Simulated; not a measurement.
A nudged elastic band was laid between two geometries of BGaH$_{5}$N (8 atoms, charge 0, multiplicity 1).

All numbers below come from RKS B3LYP-D4/def2-SVP.

```
movable images  : 5
climbing image  : yes
spring          : 5.0 eV/Å²
optimiser       : quadratic models (default)
start path      : through a guess of the saddle point
force threshold : 0.05 eV/Å
iteration limit : 60
end points      : relaxed
```

First end point:

```xyz
8
Properties=species:S:1:pos:R:3
B -0.776 0.886 -1.331
Ga -0.286 0.191 0.572
N 1.027 -1.053 0.825
H -1.631 0.362 -2.006
H -0.250 1.862 -1.814
H -0.958 0.638 1.926
H 1.289 -1.411 1.737
H 1.586 -1.476 0.091
```

Last end point:

```xyz
8
Properties=species:S:1:pos:R:3
B -1.141 1.167 -0.692
Ga 0.247 -0.118 0.159
N 1.379 -1.381 0.841
H -1.600 0.391 -1.521
H -0.478 2.082 -1.139
H -1.882 1.421 0.240
H 1.930 -1.267 1.688
H 1.543 -2.295 0.424
```

Question: What changes between the two ends?

Answer: Bonds broken: Ga2–H6. Bonds formed: B1–H6.

Question: Give the energies along the band, and the barrier.

Answer: It converged. The highest image is number 2 of 0 to 6, 9.4 kcal/mol above the first end and 26.3 kcal/mol above the last; the last end lies 16.9 kcal/mol below the first. A vibrational analysis at the climbing image gives one clearly imaginary mode, 383i cm⁻¹: a first-order saddle point. The orbitals stay closed-shell, which can raise the energy where a bond breaks towards radicals; this wasn't checked here.

```
image  path coordinate (Å)  energy (kcal/mol)  Ga2–H6 (Å)  B1–H6 (Å)
    0                 0.00                0.0        1.58       3.27
    1                 0.89                3.3        1.59       2.88
    2                 1.78                9.4        1.67       2.16
    3                 2.38               -6.2        1.90       1.47
    4                 2.99              -16.7        2.38       1.24
    5                 3.60              -16.9        2.55       1.22
    6                 4.21              -16.9        2.63       1.22
```

Question: What is the geometry of the highest image?

Answer: 
```xyz
8
Properties=species:S:1:pos:R:3
B -0.871 0.989 -1.276
Ga 0.129 -0.113 0.017
N 1.211 -1.219 0.936
H -1.943 0.583 -1.648
H -0.586 2.157 -1.351
H -1.036 0.734 0.867
H 1.146 -1.359 1.938
H 1.950 -1.771 0.516
```

Question: What are the harmonic wavenumbers there?

Answer: 383i, 119, 265, 281, 448, 562, 600, 664, 744, 756, 842, 1104, 1514, 1612, 2572, 2687, 3582, 3687 cm⁻¹.

The band took 13 iterations and of the order of 4 core-minutes.

The run took 2 min on 2 threads of Arm Neoverse V1, with other jobs on the host, peak memory 0.17 GiB.
